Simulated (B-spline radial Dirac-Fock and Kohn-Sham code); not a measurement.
Kohn-Sham estimates against Dirac-Fock for the levels of Cm⁵⁶⁺

System: Cm⁵⁶⁺, [Kr] 4d4.

The density-functional columns are spherical, spin-unpolarised Dirac-Kohn-Sham results without Breit or QED terms: −ε is minus the orbital energy of the initial state and ΔSCF the difference of two total energies. The reference in the last column comes from Dirac-Fock (average of configuration) total-energy differences with a finite nucleus, the Breit interaction including its frequency dependence, and self-energy and vacuum-polarisation corrections. All numbers are from a radial B-spline solver, in eV; a selection of levels is shown. The Kohn-Sham columns are given as differences from the reference. For the 1s level of heavy atoms much of the gap between ΔSCF and the reference is the Breit and QED part, -858.9 eV here; for other levels the error of the functional can be larger.

```tsv
level	LDA −ε − DF	LDA ΔSCF − DF	Dirac-Fock
K (1s)	-5.8	+859.8	131353.3
L1 (2s)	-217.4	-20.2	27644.2
L2 (2p1/2)	-136.0	+113.2	26769.1
L3 (2p3/2)	-187.1	+9.1	22081.4
M1 (3s)	-142.4	-62.5	9349.1
M2 (3p1/2)	-114.2	-29.0	8961.5
M3 (3p3/2)	-113.9	-38.7	7827.3
M4 (3d3/2)	-83.7	+3.3	7237.8
M5 (3d5/2)	-87.2	-3.4	7014.7
N1 (4s)	-60.5	-18.8	4325.9
N2 (4p1/2)	-39.4	+3.1	4143.0
N3 (4p3/2)	-42.7	-4.0	3771.2
N4,5 (4d)	-34.6	+5.3	3470.9
```

Values without a named source are computed, but for edge energies of neutral atoms, which are taken from tables.
